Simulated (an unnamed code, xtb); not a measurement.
Ligand exchange: Bi(CH3)Cl2 + CHCl2F → BiCl3 + C2H4ClF

Species: Bi(CH3)Cl2, singlet; CHCl2F (dichlorofluoromethane) `FC(Cl)Cl`, singlet; BiCl3 (bismuth trichloride) `[Cl][Bi]([Cl])[Cl]`, singlet; C2H4ClF (1-chloro-1-fluoroethane) `CC(F)Cl`, singlet. The partners trade CH3 for Cl: Bi–CH3 and C–Cl bonds give way to Bi–Cl and C–CH3.

Shapes, held fixed at every level: PBE0-D4/def2-TZVP. Programs: unnamed code, xtb 6.7.1. The zero-point and thermal change to 298 K, harmonic and unscaled (PBE0-D4/def2-TZVP), is +5.9 kJ/mol.

```json
{"level": "GFN1-xTB", "kind": "semi-empirical", "ΔH(298 K) (kJ/mol)": "-125.3", "less CCSD(T)/def2-TZVPP": "+13.7", "core time (sum over the molecules)": "–"}
{"level": "PBE-D4/def2-TZVPP", "kind": "GGA", "ΔH(298 K) (kJ/mol)": "-143.5", "less CCSD(T)/def2-TZVPP": "-4.5", "core time (sum over the molecules)": "23 s"}
{"level": "r2SCAN-D4/def2-TZVPP", "kind": "meta-GGA", "ΔH(298 K) (kJ/mol)": "-149.8", "less CCSD(T)/def2-TZVPP": "-10.8", "core time (sum over the molecules)": "49 s"}
{"level": "B3LYP-D4/def2-TZVPP", "kind": "global hybrid", "ΔH(298 K) (kJ/mol)": "-151.1", "less CCSD(T)/def2-TZVPP": "-12.1", "core time (sum over the molecules)": "45 s"}
{"level": "BHLYP-D4/def2-TZVPP", "kind": "global hybrid", "ΔH(298 K) (kJ/mol)": "-156.2", "less CCSD(T)/def2-TZVPP": "-17.2", "core time (sum over the molecules)": "32 s"}
{"level": "wB97M-V/def2-TZVPP", "kind": "range-separated hybrid", "ΔH(298 K) (kJ/mol)": "-143.8", "less CCSD(T)/def2-TZVPP": "-4.8", "core time (sum over the molecules)": "1.8 min"}
{"level": "CCSD/def2-SVP", "kind": "coupled cluster or CI", "ΔH(298 K) (kJ/mol)": "-150.3", "less CCSD(T)/def2-TZVPP": "-11.3", "core time (sum over the molecules)": "–"}
{"level": "CCSD(T)/def2-TZVPP", "kind": "coupled cluster or CI", "ΔH(298 K) (kJ/mol)": "-139.0", "less CCSD(T)/def2-TZVPP": "0.0", "core time (sum over the molecules)": "8.2 min"}
```

The highest level, CCSD(T)/def2-TZVPP, gives ΔH(298 K) = -139.0 kJ/mol; the levels span -156.2 to -125.3. The column of differences is taken from that level and isn't an error. No measured value is set beside it here. For atoms past krypton def2 sets carry core potentials with scalar relativity. Outer-core shells of Bi are correlated in most correlated rows, in sets that cover them unevenly. CCSD(T)/def2-TZVPP lies outside the range of all other levels here, so it shouldn't be taken on trust. Core time is wall time times threads, on shared x86 and Arm servers, and rough.

Run times: wall time on various Intel Xeon processors (where recorded). For example: CCSD(T)/def2-SVP single point in the unnamed code (4 runs, 4 to 8 atoms), 1.3 to 3.3 s each on 2 to 4 threads; r2SCAN-D4/def2-TZVPP single point in the unnamed code (4 runs, 4 to 8 atoms), 2.9 to 12 s each on 2 to 4 threads; PBE0-D4/def2-TZVP vibrational analysis in the unnamed code (4 runs, 4 to 8 atoms), 36 to 90 s each on 2 to 4 threads. The times give a sense of scale, and aren't a controlled comparison. Some hosts were shared, and the unnamed code was a development build.
